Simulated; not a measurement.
Lu3+, 68 electrons, occupied as [Kr] 4d10 4f14 5s1 5p6 6p1 (not the ground configuration). Calculated with a radial shooting solver on a logarithmic mesh with Libxc functionals: scalar-relativistic Kohn-Sham, revPBE, spin-polarised, spherical densities, finite nucleus; open shells are filled with parallel spins first (spin-orbit coupling, left out, can overturn this in heavy ions); Fermi nuclear charge, rms radius 5.37 fm.

Local quantities along the radius. ELF = 1/(1 + alpha^2) is the electron localisation function; alpha = (tau - tau_W)/tau_unif compares the Pauli kinetic energy density with that of the uniform gas (summed over spins); r v_xc is r times the local exchange-correlation potential of spin up (hartree bohr). tau is taken from the large components.

r (bohr)	ELF	alpha	r v_xc
0.002056	0.999	0.02862	-0.1851
0.002786	0.999	0.03354	-0.2218
0.003776	0.998	0.04189	-0.2671
0.005117	0.997	0.05676	-0.3201
0.006935	0.993	0.08528	-0.3781
0.009399	0.979	0.1457	-0.4358
0.01274	0.924	0.2874	-0.4846
0.01726	0.716	0.6300	-0.5162
0.0234	0.399	1.228	-0.5330
0.03171	0.354	1.350	-0.5879
0.04297	0.596	0.8239	-0.7382
0.05824	0.743	0.5883	-0.8699
0.07893	0.579	0.8519	-0.9033
0.1078	0.343	1.385	-0.9041
0.1461	0.593	0.8287	-1.118
0.1981	0.716	0.6301	-1.230
0.2684	0.325	1.441	-1.074
0.3638	0.436	1.136	-1.228
0.493	0.715	0.6318	-1.443
0.6682	0.533	0.9361	-1.321
0.9056	0.328	1.431	-1.162
1.227	0.489	1.023	-1.153
1.663	0.438	1.132	-0.9345
2.254	0.066	3.761	-0.6390
3.055	0.194	2.036	-0.7295
4.14	0.380	1.277	-0.5195
5.611	0.086	3.270	-0.4666
7.605	0.002	23.54	-0.2606

On this mesh the ELF has minima near r = 0.027, 0.11, 0.31, 0.91, 2.6 bohr, which separate the shells, and maxima near 0.058 (0.74), 0.20 (0.72), 0.49 (0.71), 1.4 (0.53), 3.6 (0.39).

Self-consistent cycle (total energy in hartree, residual of the potential): 1: -14528.52309, 2e+01; 2: -14552.70890, 8e+00; 3: -14557.17613, 2e+00; 4: -14556.78512, 2e+00; 5: -14557.68369, 2e-01; 6: -14557.69593, 1e-01; 7: -14557.69800, 5e-02; 8: -14557.69851, 1e-02; 9: -14557.69854, 9e-04; 10: -14557.69855, 1e-04; 11: -14557.69854, 2e-04; 12: -14557.69854, 1e-05; 13: -14557.69854, 6e-07; 14: -14557.69854, 1e-07; 15: -14557.69854, 4e-08; 16: -14557.69854, 2e-08; 17: -14557.69854, 9e-09.

Time and hardware: the calculation behind this took 0.43 s of wall time on one thread (processor not recorded).
